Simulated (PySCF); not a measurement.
Br4Ta, doublet, at a GFN2-xTB geometry (such geometries of metal compounds can be far from the true shape) (the multiplicity is a formal guess) (core potentials on Ta).

Input for PySCF:
```python
from pyscf import gto, scf, dft

mol = gto.Mole()
mol.atom = '''
    Ta    0.000000   -0.000000   -0.000000
    Br    1.622216   -0.615705   -1.730306
    Br    0.206856    0.401895    2.408387
    Br   -0.513265    2.280187   -0.736168
    Br   -1.315807   -2.066377    0.058087
'''
mol.basis = 'def2-svp'
mol.ecp = {'Ta': 'def2-svp'}
mol.charge = 0
mol.spin = 1
mol.verbose = 4
mol.build()

mf = dft.UKS(mol)
mf.xc = 'pbe0'
mf = mf.density_fit(auxbasis='def2-universal-jkfit')
mf.kernel()
```

Question: What does this run give for the Mulliken (on the basis functions themselves) charges in atom order, dipole moment, <S^2>, nuclear repulsion energy, number of basis functions?

Answer: 
```yaml
Mulliken (on the basis functions themselves) charges in atom order: Ta1 0.80, Br2 -0.20, Br3 -0.20, Br4 -0.20, Br5 -0.20
dipole_moment: 0.00 D
"<S^2>": 0.754
nuclear_repulsion_energy: 1376.3490 Eh
number_of_basis_functions: 160
```

These values belong to the state on which the SCF converged, which isn't shown to be the lowest.

Question: Roughly what does it cost on one core?

Answer: around 14 core-seconds (rough).
